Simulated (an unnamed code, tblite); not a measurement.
Forces on diborane 1,2-di Et (C4H14B2) at its B3LYP-D4/def2-SVP geometry. Charge 0, multiplicity 1.

The xTB rows come from tblite. Another isomer (singlet) lies 0.95 eV lower at PBE0-D4/def2-TZVP; other spin states weren't run for this one.

GFN1-xTB (tblite), largest force 0.69 eV/Å:

```xyz
20
positions Å, forces eV/Å
B     0.598    1.124   -0.300    0.336    0.527   -0.287
B     0.301    0.262    1.255    0.037    0.060    0.681
C     0.132    0.569   -1.710   -0.335    0.111   -0.195
C     1.308    0.336   -2.672    0.365   -0.117   -0.265
C    -0.470   -1.119    1.355    0.170   -0.360    0.036
C    -1.759   -1.016    2.187   -0.413    0.051    0.208
H     1.197    2.169   -0.217   -0.183   -0.325   -0.104
H     1.313    0.230    0.391   -0.068    0.004    0.023
H     0.714    0.810    2.248   -0.167   -0.226   -0.267
H    -0.395    1.186    0.584    0.052   -0.027   -0.041
H    -0.460   -0.357   -1.613    0.243    0.170   -0.054
H    -0.552    1.317   -2.153    0.244   -0.226    0.015
H     0.968   -0.004   -3.663   -0.023    0.128    0.356
H     2.000   -0.430   -2.284   -0.298    0.232   -0.023
H     1.895    1.257   -2.820   -0.266   -0.224    0.107
H    -0.702   -1.534    0.360   -0.050    0.142    0.259
H     0.210   -1.848    1.835   -0.282    0.161   -0.069
H    -1.555   -0.637    3.202    0.057   -0.127   -0.338
H    -2.261   -1.991    2.291    0.268    0.250   -0.097
H    -2.483   -0.325    1.723    0.314   -0.203    0.055
```

GFN2-xTB (tblite), largest force 1.00 eV/Å:

```
B 0.468 0.655 0.592
B 0.457 0.800 0.387
C -0.276 0.131 -0.385
C 0.244 -0.118 -0.299
C 0.063 -0.457 0.173
C -0.361 -0.056 0.170
H -0.302 -0.489 -0.287
H -0.308 0.046 0.017
H -0.296 -0.452 -0.347
H 0.214 -0.195 -0.118
H 0.284 0.245 -0.136
H 0.250 -0.314 -0.072
H 0.054 0.134 0.377
H -0.348 0.295 -0.068
H -0.324 -0.327 0.123
H -0.062 0.117 0.374
H -0.386 0.094 -0.087
H 0.030 -0.165 -0.447
H 0.238 0.319 -0.069
H 0.363 -0.264 0.103
```

PBE-D4/def2-TZVP (unnamed code), largest force 0.15 eV/Å:

```
B -0.013 -0.053 0.138
B 0.033 0.088 -0.114
C -0.064 0.014 0.068
C 0.091 -0.013 -0.061
C 0.079 0.004 -0.052
C -0.090 0.018 0.062
H -0.033 -0.092 0.008
H -0.028 0.038 0.003
H -0.040 -0.024 -0.086
H 0.043 -0.013 0.010
H 0.021 0.022 -0.017
H 0.035 -0.037 0.005
H 0.005 0.024 0.068
H -0.050 0.046 -0.015
H -0.041 -0.047 0.021
H -0.006 0.005 0.034
H -0.042 0.026 -0.015
H 0.003 -0.018 -0.063
H 0.046 0.054 -0.015
H 0.051 -0.041 0.021
```

Wall times with 20 atoms in the input: PBE-D4/def2-TZVP single point in the unnamed code, 3.6 s on 4 threads, on Intel Xeon at 2.8 GHz. Time covers all that its run computed. The hosts were shared with other jobs. The unnamed code was a development build.
